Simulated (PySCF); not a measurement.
Someone meant to run PySCF with PBE/6-31G, TDA on CH7AlSi (SMILES [CH3][AlH][SiH3]), singlet, geometry from GFN2-xTB (such geometries of metal compounds can be far from the true shape).

PySCF was given this input:
```python
from pyscf import gto, scf, dft, tdscf

mol = gto.Mole()
mol.atom = '''
    Al   -0.52762102    0.18455813   -0.56967117
    H    -1.67561987   -0.51044926   -1.39010234
    C    -0.30816418    2.09688296   -1.07942008
    H     0.66079778    2.34035447   -1.53534615
    H    -0.43596893    2.80916986   -0.25332080
    H    -1.07264723    2.35236674   -1.82825109
    Si    0.61038719   -1.22783734    1.03844196
    H     0.58848911   -0.73296185    2.43537053
    H     2.05193696   -1.45536289    0.78157265
    H     0.04564996   -2.59394762    1.13413552
'''
mol.basis = '6-31g'
mol.verbose = 4
mol.build()

mf = dft.RKS(mol)
mf.xc = 'pbe'
mf.kernel()
td = mf.TDA()
td.nstate = 5
td.kernel()
td.analyze()
```

What the program printed (banner, timings and long lists left out):

```
PySCF version 2.14.0

[INPUT] verbose = 4
[INPUT] num. atoms = 10
[INPUT] num. electrons = 40
[INPUT] charge = 0
[INPUT] spin (= nelec alpha-beta = 2S) = 0
[INPUT] symmetry False subgroup None
[INPUT] Mole.unit = angstrom
[INPUT] Symbol           X                Y                Z      unit          X                Y                Z       unit  Magmom
[...]
nuclear repulsion = 127.0324784694
number of shells = 33
number of NR pGTOs = 142
number of NR cGTOs = 49
basis = 6-31g
ecp = {}

******** <class 'pyscf.dft.rks.RKS'> ********
method = RKS
initial guess = minao
damping factor = 0
level_shift factor = 0
DIIS = <class 'pyscf.scf.diis.CDIIS'>
diis_start_cycle = 1
diis_space = 8
diis_damp = 0
SCF conv_tol = 1e-09
SCF conv_tol_grad = None
SCF max_cycles = 50
direct_scf = True
direct_scf_tol = 1e-13
XC library pyscf.dft.libxc version 7.1.2
    S. Lehtola, C. Steigemann, M. J. T. Oliveira, and M. A. L. Marques,  SoftwareX 7, 1–5 (2018)
XC functionals = pbe
    J. P. Perdew, K. Burke, and M. Ernzerhof,  Phys. Rev. Lett. 77, 3865 (1996)
    J. P. Perdew, K. Burke, and M. Ernzerhof,  Phys. Rev. Lett. 78, 1396 (1997)
    J. P. Perdew, K. Burke, and M. Ernzerhof,  Phys. Rev. Lett. 77, 3865 (1996)
    J. P. Perdew, K. Burke, and M. Ernzerhof,  Phys. Rev. Lett. 78, 1396 (1997)
radial grids:
    Treutler-Ahlrichs [JCP 102, 346 (1995); DOI:10.1063/1.469408] (M4) radial grids

becke partition: Becke, JCP 88, 2547 (1988); DOI:10.1063/1.454033
pruning grids: <function nwchem_prune>
grids dens level: 3
symmetrized grids: False
atomic radii adjust function: <function treutler_atomic_radii_adjust>
small_rho_cutoff = 0
Set gradient conv threshold to 3.16228e-05
Initial guess from minao.
tot grids = 121136
init E= -573.547962284888
[...]
cycle= 1 E= -573.709684833781  delta_E= -0.162  |g|= 0.485  |ddm|= 2.57
[...]
cycle= 2 E= -573.587745149269  delta_E= 0.122  |g|= 0.771  |ddm|= 1.38
[...]
cycle= 3 E= -573.776874515851  delta_E= -0.189  |g|= 0.0637  |ddm|=    1
[...]
cycle= 4 E= -573.778630033279  delta_E= -0.00176  |g|= 0.015  |ddm|= 0.152
[...]
cycle= 5 E= -573.778744803752  delta_E= -0.000115  |g|= 0.00276  |ddm|= 0.0355
[...]
cycle= 6 E= -573.778748508975  delta_E= -3.71e-06  |g|= 0.00053  |ddm|= 0.00647
[...]
cycle= 7 E= -573.778748659512  delta_E= -1.51e-07  |g|= 0.00013  |ddm|= 0.00158
[...]
cycle= 8 E= -573.778748667097  delta_E= -7.59e-09  |g|= 1.87e-05  |ddm|= 0.000271
[...]
cycle= 9 E= -573.778748667273  delta_E= -1.75e-10  |g|= 4.77e-06  |ddm|= 5.19e-05
[...]
Extra cycle  E= -573.778748667273  delta_E= -5.68e-13  |g|= 5.28e-06  |ddm|= 2.1e-05
converged SCF energy = -573.778748667273
<class 'pyscf.tdscf.rks.TDA'> does not have attributes  nstate

******** <class 'pyscf.tdscf.rks.TDA'> for <class 'pyscf.dft.rks.RKS'> ********
nstates = 3 singlet
deg_eia_thresh = 1.000e-03
wfnsym = None
conv_tol = 1e-05
eigh lindep = 1e-12
eigh level_shift = 0
eigh max_cycle = 100

Excitation energies (eV)
[4.26194064 4.40695197 5.85641906]

** Singlet excitation energies and oscillator strengths **
Excited State   1:      4.26194 eV    290.91 nm  f=0.0049
      19 -> 21       -0.10865
      20 -> 21        0.69478
Excited State   2:      4.40695 eV    281.34 nm  f=0.0001
      19 -> 21        0.69813
      20 -> 21        0.10874
Excited State   3:      5.85642 eV    211.71 nm  f=0.0025
      18 -> 21        0.70237

** Transition electric dipole moments (AU) **
state          X           Y           Z        Dip. S.      Osc.
  1         0.1416     -0.0556     -0.1553      0.0473      0.0049
  2         0.0157     -0.0131     -0.0221      0.0009      0.0001
  3         0.0685     -0.0457     -0.1021      0.0172      0.0025

** Transition velocity dipole moments (imaginary part, AU) **
state          X           Y           Z        Dip. S.      Osc.
  1        -0.0055      0.0022      0.0062      0.0001      0.0003
  2        -0.0053      0.0023      0.0059      0.0001      0.0003
  3         0.0052     -0.0028     -0.0080      0.0001      0.0003

** Transition magnetic dipole moments (imaginary part, AU) **
state          X           Y           Z
  1        -0.5072     -0.8295     -0.1673
  2         0.4976     -0.5601      0.6811
  3        -0.2375      0.1099     -0.2677
```

### Question
What went wrong, and how is it mended?

### Answer
td.nstate is no attribute, so the default of three states ran. The run ends without an error and gives excitation energies of 4.26, 4.41, 5.86 eV, where the correct input gives 4.26, 4.41, 5.86, 6.08, 6.58 eV. Mend: td.nstates.
```diff
 td = mf.TDA()
-td.nstate = 5
+td.nstates = 5
 td.kernel()
```
